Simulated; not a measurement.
Values are calculated unless marked as measured or tabulated.
Eu, 63 electrons, occupied as [Xe] 4f7 6s2 (the NIST ground configuration). Level of theory: scalar-relativistic Kohn-Sham, exchange-only B88, spin-polarised, spherical densities, point nucleus; open shells are filled with parallel spins first (spin-orbit coupling, left out, can overturn this in heavy ions) (a radial shooting solver on a logarithmic mesh with Libxc functionals).

Radial electron density D(r) = 4 pi r^2 rho(r):

r (bohr),D(r) (e/bohr),spin D(r)
0.001087,4.444,0.0000293
0.001485,7.353,0.0000483
0.002029,11.94,0.0000779
0.002772,18.91,0.000122
0.003787,28.93,0.000183
0.005173,42.25,0.000260
0.007068,57.91,0.000341
0.009656,72.99,0.000397
0.01319,82.60,0.000392
0.01802,82.75,0.000317
0.02482,75.99,0.000228
0.0339,75.55,0.000113
0.04632,91.67,-0.000796
0.06328,110.1,-0.00425
0.08645,103.0,-0.00553
0.1181,83.89,0.0416
0.1613,91.92,0.310
0.2204,92.64,1.20
0.3011,54.04,3.14
0.4114,41.00,5.85
0.562,47.06,7.49
0.7678,28.99,6.67
1.049,14.25,4.42
1.433,9.225,2.11
1.958,4.364,0.657
2.675,1.435,0.172
3.654,0.7070,0.0493
4.992,0.4023,-0.00651
6.819,0.1281,-0.0127
9.316,0.01842,-0.00340
12.73,0.001001,-0.000280

D(r) has 4 maxima, at r = 0.0155, 0.0691, 0.192, 0.531 bohr, and minima at 0.0296, 0.127, 0.380 bohr, inside which lie 1.94, 11.19, 29.25 electrons.

The calculation behind this took 0.3 s on one thread (processor not recorded).
